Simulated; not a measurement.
The same hydrolysis along the group B, Ga, In.

Program: an electronic-structure code. Geometries: PBE0-D4/def2-TZVP. ΔE: electronic, gas phase. CBS: MP2 limit from def2 TZ/QZ plus the TZ coupled-cluster correction, frozen cores. This one scheme is used for every species. DFT in def2-TZVPP. B3LYP here is the variant with VWN-RPA as its local correlation; programs differ in this. Elements past krypton have def2 core potentials. For Ga, In outer-core shells are correlated without core-valence functions, which leaves a few kJ/mol of doubt a bond. Scalar relativity is left out up to krypton. One conformer a species, not always the lowest.

```csv
reaction,PBE0-D4 (kcal/mol),ωB97M-V (kcal/mol),B3LYP-D4 (kcal/mol),CCSD(T)/CBS(def2) (kcal/mol)
`COB(C)N` + H₂O → `CB(N)O` + CH₃OH,0.1,0.2,0.4,1.0
`C[O][Ga]([CH3])[NH2]` + H₂O → `[CH3][Ga]([NH2])[OH]` + CH₃OH,-0.6,-0.8,-0.3,-0.1
`C[O][In]([CH3])[NH2]` + H₂O → `[CH3][In]([NH2])[OH]` + CH₃OH,-0.9,-1.2,-0.7,-0.2
```

Largest T1 diagnostic: 0.015, for `C[O][In]([CH3])[NH2]`.

Wall-clock times of runs on species here: PBE0-D4/def2-TZVP vibrational analysis (7 runs), 0.8 s to 3.2 min each. They ran on 2 to 4 threads of various AMD EPYC, Arm Neoverse and Intel Xeon processors (where recorded), plus one NVIDIA H100 GPU for 2 of the runs. Some shared hosts and GPUs; development build.
